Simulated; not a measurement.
Reactions of C2H10NPSi, SMILES `CCN([SiH3])P`.

Calculated with an electronic-structure code (gas phase, PBE0-D4/def2-TZVP geometries, no zero-point term in ΔE). CCSD(T)/CBS is the MP2 limit (def2-TZVPP, def2-QZVPP) plus CCSD(T) − MP2 in def2-TZVPP, frozen cores. DFT in def2-TZVPP. def2 core potentials past Kr. For As, Ga, Se, Te outer-core shells are correlated without core-valence functions, which leaves a few kJ/mol of doubt a bond. Scalar relativity is left out up to krypton. One conformer a species, not always the lowest.

```
                                                                      reaction  CCSD(T)/CBS(def2) (kJ/mol)
                            `CCN([SiH3])P` + `C[SeH]` → `C[Se]P` + `CCN[SiH3]`                         -33
                  `CCN([SiH3])P` + `[PH2][GaH2]` → `P[PH][GaH2]` + `CCN[SiH3]`                           ?
                         `CCN([SiH3])P` + `N=C(O)O` → `OC(O)=NP` + `CCN[SiH3]`                           3
`CCN([SiH3])P` + `C[NH][Al]([Cl])[Cl]` → `CC[N](C)[Al]([Cl])[Cl]` + `[SiH3]NP`                          -4
                                `CCN([SiH3])P` + H₂Te → `P[TeH]` + `CCN[SiH3]`                         -44
                         `CCN([SiH3])P` + `O[AsH2]` → `PO[AsH2]` + `CCN[SiH3]`                           5
                         `CCN([SiH3])P` + ethanol → diethyl ether + `[SiH3]NP`                           ?
```

Problem. Fill in the missing values. (Estimate.)

Solution. The calculation gave: `CCN([SiH3])P` + `[PH2][GaH2]` → `P[PH][GaH2]` + `CCN[SiH3]`: -16.3 kJ/mol; `CCN([SiH3])P` + ethanol → diethyl ether + `[SiH3]NP`: +5.0 kJ/mol.

Largest T1 diagnostic: 0.014, for `P[PH][GaH2]`.

Wall times of runs on species here (3 to 15 atoms): PBE0-D4/def2-TZVPP single point (17 runs), 0.25 to 14 s each on 2 to 4 threads, plus one NVIDIA H100 GPU for 2 of the runs; PBE0-D4/def2-TZVP vibrational analysis (15 runs), 1.5 s to 5 min each on 2 to 4 threads. They ran on various AMD EPYC, Arm Neoverse and Intel Xeon processors (where recorded). Some hosts and some GPUs were shared, so the times are rough. The program was a development build.
